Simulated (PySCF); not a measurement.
As2Ga2H8, neutral, multiplicity 1. Atoms are numbered in the order given.

```xyz
12

Ga     0.7973     1.0426     0.0454
Ga    -0.7973    -1.0426     0.0454
As     0.2236    -3.2554    -0.0990
H      1.5605    -2.7123     0.4410
H     -0.2696    -3.5770     1.3268
H      0.0000     0.0000     1.2322
H      2.3219     0.6558     0.0482
As    -0.2236     3.2554    -0.0990
H     -1.5605     2.7123     0.4410
H      0.2696     3.5770     1.3268
H     -2.3219    -0.6558     0.0482
H      0.0000     0.0000    -1.1436
```
Charge 0, spin multiplicity 1.

Coordinates come from a PBE-D3(BJ)/def2-SVP optimisation. The isomer is the one that the SMILES or the coordinates give; other isomers of the formula were not compared.

Method: CAM-B3LYP/def2-TZVP (PySCF).

ESP charges are fitted to the potential on shells at 1.4 to 2.0 van der Waals radii. Atomic charges (e):

```json
[
 {"atom": "Ga1", "ESP fit": "0.43", "Löwdin": "-0.13", "IAO": "0.32"},
 {"atom": "Ga2", "ESP fit": "0.43", "Löwdin": "-0.13", "IAO": "0.32"},
 {"atom": "As3", "ESP fit": "?", "Löwdin": "0.15", "IAO": "-0.03"},
 {"atom": "H4", "ESP fit": "0.02", "Löwdin": "0.00", "IAO": "-0.02"},
 {"atom": "H5", "ESP fit": "0.04", "Löwdin": "0.00", "IAO": "-0.02"},
 {"atom": "H6", "ESP fit": "?", "Löwdin": "0.06", "IAO": "-0.13"},
 {"atom": "H7", "ESP fit": "?", "Löwdin": "-0.07", "IAO": "-0.11"},
 {"atom": "As8", "ESP fit": "?", "Löwdin": "0.15", "IAO": "-0.03"},
 {"atom": "H9", "ESP fit": "0.02", "Löwdin": "0.00", "IAO": "-0.02"},
 {"atom": "H10", "ESP fit": "0.04", "Löwdin": "0.00", "IAO": "-0.02"},
 {"atom": "H11", "ESP fit": "?", "Löwdin": "-0.07", "IAO": "-0.11"},
 {"atom": "H12", "ESP fit": "?", "Löwdin": "0.06", "IAO": "-0.13"}
]
```

What belongs in the gaps? (The exact figures need the calculation; the answer reports its results.)


- As3, ESP fit: -0.19
- H6, ESP fit: -0.17
- H7, ESP fit: -0.16
- As8, ESP fit: -0.19
- H11, ESP fit: -0.16
- H12, ESP fit: -0.11
